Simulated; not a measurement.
**Abstraction of F: BF3 + C3H8B → BF2 + C3H8BF**

Species: BF3 (boron trifluoride) `FB(F)F`, singlet; C3H8B `C[B]CC`, doublet; BF2 `F[B]F`, doublet; C3H8BF `CCB(C)F`, singlet. A radical takes F: the energy is the difference in strength between two B–F bonds in different surroundings.

Shapes, held fixed at every level: PBE0-D4/def2-TZVP. Flexible molecules stand in one conformer, not always the lowest. Programs: an electronic-structure code. The zero-point and thermal change to 298 K, harmonic and unscaled (PBE0-D4/def2-TZVP), is +1.5 kJ/mol.

| level | kind | ΔH(298 K) (kJ/mol) | less CCSD(T)/CBS estimate |
| --- | --- | --- | --- |
| MP2/def2-SVP | perturbation theory | +5.1 | +2.7 |
| HF/def2-SVP | Hartree–Fock | +11.8 | +9.4 |
| SPW92/def2-TZVPP | LDA | -2.1 | -4.5 |
| PBE-D4/def2-TZVPP | GGA | -3.6 | -6.0 |
| PBE0-D4/def2-TZVPP | global hybrid | +1.8 | -0.6 |
| B2PLYP/def2-TZVPP | double hybrid | -1.1 | -3.5 |
| CCSD(T)/def2-SVP | coupled cluster or CI | +6.4 | +4.0 |
| CCSD(T)/CBS estimate | coupled cluster or CI | +2.4 | 0.0 |

The highest level, CCSD(T)/CBS estimate, gives ΔH(298 K) = +2.4 kJ/mol; the levels span -3.6 to +11.8. That is about zero within the method's error. They disagree on the sign: 5 of 8 are positive. The column of differences is taken from that level and isn't an error. No measured value is set beside it here. Open shells run unrestricted. The CBS estimate extrapolates MP2 from def2-TZVPP and def2-QZVPP and adds CCSD(T) − MP2 in the triple-zeta set, cores frozen.

Timing: 24 of the runs behind this (inputs of 3 to 13 atoms) needed 0.25 s to 4.9 min of wall time each (median 2.1 s), on 2 to 4 threads of Intel Xeon 6975P-C or Intel Xeon at 2.6 GHz (where recorded). Among them: PBE0-D4/def2-TZVPP single point (4 runs), 0.35 to 6.5 s each; PBE0-D4/def2-TZVP vibrational analysis (4 runs), 5.5 s to 4.9 min each. Each time covers all that its run computed. Some hosts were shared, so the times are rough. The program was a development build.
